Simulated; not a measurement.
Reactions of C2H9GaSi, SMILES `[CH3][Ga]([CH3])[SiH3]`.

Calculated with an electronic-structure code (gas phase, PBE0-D4/def2-TZVP geometries, no zero-point term in ΔE). CBS: MP2 limit from def2 TZ/QZ plus the TZ coupled-cluster correction, frozen cores. This one scheme is used for every species. Open shells (•) are unrestricted, without spin–orbit coupling. Elements past krypton have def2 core potentials. For Ga, Se, Sn outer-core shells are correlated without core-valence functions, which leaves a few kJ/mol of doubt a bond. Scalar relativity is left out up to krypton. Each species was taken in one conformer, which may not be the lowest.

| reaction | HF/CBS(def2) (kJ/mol) | CCSD(T)/CBS(def2) (kJ/mol) |
| --- | --- | --- |
| `[CH3][Ga]([CH3])[SiH3]` + `[F][SnH2][CH2]Cl` → `[CH3][Ga]([F])[SiH3]` + `[CH3][SnH2][CH2]Cl` | -45 | -45 |
| `[CH3][Ga]([CH3])[SiH3]` + `CBNC` → `CBN(C)[SiH3]` + `[CH3][GaH][CH3]` | -22 | -13 |
| `[CH3][Ga]([CH3])[SiH3]` + `N[SiH2]O[SiH3]` → `[SiH3]N[SiH2]O[SiH3]` + `[CH3][GaH][CH3]` | -51 | -36 |
| `[CH3][Ga]([CH3])[SiH3]` → `[CH3][Ga][CH3]`• + `[SiH3]`• | 205 | 310 |
| `[CH3][Ga]([CH3])[SiH3]` + `CB(C)O[SiH3]` → `[CH3][Ga]([CH3])[O][SiH3]` + `CB(C)[SiH3]` | 78 | 78 |
| `[CH3][Ga]([CH3])[SiH3]` + H–F → `[CH3][Ga]([F])[SiH3]` + CH₄ | -149 | -119 |
| `[CH3][Ga]([CH3])[SiH3]` + `O[SiH2][SiH2][SeH]` → `O[SiH2][SiH2][SiH3]` + `[CH3][Ga]([CH3])[SeH]` | -57 | -48 |
| `[CH3][Ga]([CH3])[SiH3]` → `[CH2]` (triplet) + `[CH3][GaH][SiH3]` | 314 | 473 |
| `[CH3][Ga]([CH3])[SiH3]` → `[CH3]`• + `[CH3][Ga][SiH3]`• | 207 | 335 |
| `[CH3][Ga]([CH3])[SiH3]` → `[SiH3]C[CH2][GaH2]` | 73 | 71 |

Largest T1 diagnostic: 0.015, for `[SiH3]`•.

Wall times of runs on species here (2 to 15 atoms): PBE0-D4/def2-TZVP relaxation (24 runs), 0.76 s to 5 min each on 2 to 4 threads, plus one NVIDIA H100 GPU for 2 of the runs; PBE0-D4/def2-TZVP vibrational analysis (21 runs), 1.2 s to 5.7 min each on 2 to 4 threads, plus one NVIDIA H100 GPU for one of the runs. They ran on various AMD EPYC, Arm Neoverse and Intel Xeon processors (where recorded). Some hosts and some GPUs were shared with other jobs. The program was a development build.
